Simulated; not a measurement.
Reactions of C3H9NOSi (`CC(C)O[Si]N`).

Calculated with an electronic-structure code (gas phase, PBE0-D4/def2-TZVP geometries, no zero-point term in ΔE). CCSD(T)/CBS is the MP2 limit (def2-TZVPP, def2-QZVPP) plus CCSD(T) − MP2 in def2-TZVPP, frozen cores. This one scheme is used for every species, atoms too. For atomizations the MP2-based limit and the directly extrapolated one differ by several kJ/mol either way, and by 10 to 25 for some Ge, Se and Sn compounds, so smaller differences from it don't rank the levels. DFT in def2-TZVPP. Open shells (•) are unrestricted, without spin–orbit coupling. Spin–orbit coupling would lower the free atoms: a little for C, O, Si. Bonds to Mg are less sure, by a few kJ/mol each and by 10 to 20 or more in all where they break to atoms, as the def2 sets lack core-valence functions. Each species was taken in one conformer, which may not be the lowest.

```json
{"reaction": "`CC(C)O[Si]N` + H₂O → `CC(C)O[Si]O` + NH₃", "B2PLYP (kJ/mol)": "-44", "CCSD(T)/CBS(def2) (kJ/mol)": "-38"}
{"reaction": "`CC(C)O[Si]N` → `N[SiH]` + `CC(C)=O`", "B2PLYP (kJ/mol)": "196", "CCSD(T)/CBS(def2) (kJ/mol)": "213"}
{"reaction": "`CC(C)O[Si]N` + `[OH][Mg][OH]` → `CC(C)[O][Mg][OH]` + `N[Si]O`", "B2PLYP (kJ/mol)": "9", "CCSD(T)/CBS(def2) (kJ/mol)": "8"}
{"reaction": "`CC(C)O[Si]N` + HCl → `CC(C)O[Si]Cl` + NH₃", "B2PLYP (kJ/mol)": "-42", "CCSD(T)/CBS(def2) (kJ/mol)": "-41"}
{"reaction": "`CC(C)O[Si]N` + H–F → `CC(C)O[Si]F` + NH₃", "B2PLYP (kJ/mol)": "-86", "CCSD(T)/CBS(def2) (kJ/mol)": "-79"}
{"reaction": "`CC(C)O[Si]N` → `N[Si]O` + `C=CC`", "B2PLYP (kJ/mol)": "67", "CCSD(T)/CBS(def2) (kJ/mol)": "77"}
{"reaction": "`CC(C)O[Si]N` → 3 C• + 9 H• + N• + O• + Si•", "B2PLYP (kJ/mol)": "5784", "CCSD(T)/CBS(def2) (kJ/mol)": "5844"}
{"reaction": "`CC(C)O[Si]N` + H₂ → `CC(C)O[SiH]` + NH₃", "B2PLYP (kJ/mol)": "100", "CCSD(T)/CBS(def2) (kJ/mol)": "101"}
{"reaction": "`CC(C)O[Si]N` + H₂S → `CC(C)S` + `N[Si]O`", "B2PLYP (kJ/mol)": "-15", "CCSD(T)/CBS(def2) (kJ/mol)": "-18"}
```

Largest T1 diagnostic: 0.015, for `N[SiH]`.

Wall-clock times of runs on species here (2 to 15 atoms): PBE0-D4/def2-TZVPP single point (18 runs), 0.05 to 8.5 s each; CCSD(T)/def2-TZVPP single point (18 runs), 0.1 s to 30 min each; PBE0-D4/def2-TZVP relaxation (18 runs), 0.15 s to 3.3 min each; PBE0-D4/def2-TZVP vibrational analysis (17 runs), 0.15 s to 6.3 min each. They ran on 2 to 4 threads of various AMD EPYC, Arm Neoverse and Intel Xeon processors (where recorded). Some hosts were shared with other jobs. The program was a development build.
